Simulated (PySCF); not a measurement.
**A survey of ²⁹Si NMR shifts**

[PySCF 2.14.0 with density-fitted response routines: shielding tensors at PBE0/pcSseg-1 (GIAO); coordinates at the GFN2-xTB level; single conformer; equivalent nuclei averaged; non-relativistic Hamiltonian; gas phase]

Shieldings were converted by a linear fit to measured shifts: ²⁹Si: δ = 279.94 − 0.822σ (rms 8.9 ppm, 72 shifts, 25.8 ppm with the 6 outliers that the fit left out vs TMS, solution or neat liquid). Occasional misses reach two or three times the rms, and more in compound classes unlike the fitted ones.

(1) Give the ²⁹Si shifts of `CO[Si@@H](O[SiH3])[Si@@H](C)P`, `C[C@@H](F)[SiH2]C[SiH2]F`, `C[C@H]([SiH2]N[SiH3])C(F)F`, `C/C=C\[Si@H](S)NC`.

(2) Match the shifts -24.8, -58.9, -74.2 ppm to `C/C=C/C[SiH2]SC`, `C#Cc1sc(C)pc1[SiH3]`, `COC(=O)C([SiH3])([SiH3])CCF`.

Answers

(1) 
```tsv
compound	environment	δ (ppm)
[CH3:1][O:2][Si@@H:3]([O:4][SiH3:5])[Si@@H:6]([CH3:7])[PH2:8]	Si3: silicon bonded to 2 O, Si, H	-22.3
[CH3:1][O:2][Si@@H:3]([O:4][SiH3:5])[Si@@H:6]([CH3:7])[PH2:8]	Si5: silicon bonded to O, 3 H	-41.0
[CH3:1][O:2][Si@@H:3]([O:4][SiH3:5])[Si@@H:6]([CH3:7])[PH2:8]	Si6: silicon bonded to C, P, Si, H	-59.9
[CH3:1][C@@H:2]([F:3])[SiH2:4][CH2:5][SiH2:6][F:7]	Si6: silicon bonded to C, F, 2 H	-2.0
[CH3:1][C@@H:2]([F:3])[SiH2:4][CH2:5][SiH2:6][F:7]	Si4: silicon bonded to 2 C, 2 H	-42.5
[CH3:1][C@H:2]([SiH2:3][NH:4][SiH3:5])[CH:6]([F:7])[F:8]	Si3: silicon bonded to C, N, 2 H	-31.6
[CH3:1][C@H:2]([SiH2:3][NH:4][SiH3:5])[CH:6]([F:7])[F:8]	Si5: silicon bonded to N, 3 H	-52.0
C/C=C\[Si@H](S)NC	silicon bonded to C, N, S, H	-24.3
```

(2) -24.8: C/C=C/C[SiH2]SC (silicon bonded to C, S, 2 H); -58.9: COC(=O)C([SiH3])([SiH3])CCF (silicon bonded to C, 3 H); -74.2: C#Cc1sc(C)pc1[SiH3] (silicon bonded to C, 3 H).

Run times: 7 timed runs behind this (PBE0/pcSseg-1 NMR shielding; inputs of 16 to 23 atoms) took 23 s to 2.1 min of wall time each (median 79 s), on one thread of various Arm Neoverse and Intel Xeon processors (where recorded). Some hosts were shared, so the times are rough.
